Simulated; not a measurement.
Values are calculated unless marked as measured or tabulated.
All-electron atom: Cf III in [Rn] 5f10. Code: a radial shooting solver on a logarithmic mesh with Libxc functionals. Model: scalar-relativistic Kohn-Sham, PBE, spin-polarised, spherical densities, finite nucleus; open shells are filled with parallel spins first (spin-orbit coupling, left out, can overturn this in heavy ions); Fermi nuclear charge, rms radius 5.84 fm (estimated from 0.836 A^(1/3) + 0.57 fm).

Radial electron density D(r) = 4 pi r^2 rho(r):

```
   r/bohr * D(r) (the largest magnitude, 195, reaches the edge; | marks zero)
0.0009173 |       *
 0.001233 |          *
 0.001658 |               *
 0.002211 |                    *
 0.002973 |                          *
 0.003998 |                                *
 0.005375 |                                      *
 0.007168 |                                        *
 0.009638 |                                       *
  0.01296 |                                    *
  0.01728 |                                   *
  0.02324 |                                         *
  0.03124 |                                                   *
  0.04167 |                                                      *
  0.05602 |                                              *
  0.07531 |                                            *
   0.1013 |                                                    *
   0.1351 |                                               *
   0.1816 |                                  *
   0.2441 |                                      *
   0.3256 |                                *
   0.4378 |                *
   0.5886 |             *
    0.785 |          *
    1.055 |     *
    1.419 |   *
    1.908 | *
    2.544 *
    3.421 *
    4.599 *
```

D(r) has 4 maxima, at r = 0.00752, 0.0385, 0.109, 0.264 bohr, and minima at 0.0156, 0.0679, 0.191 bohr, inside which lie 1.82, 10.71, 30.30 electrons.

The run behind this took 0.46 s of wall time on one thread (processor not recorded).
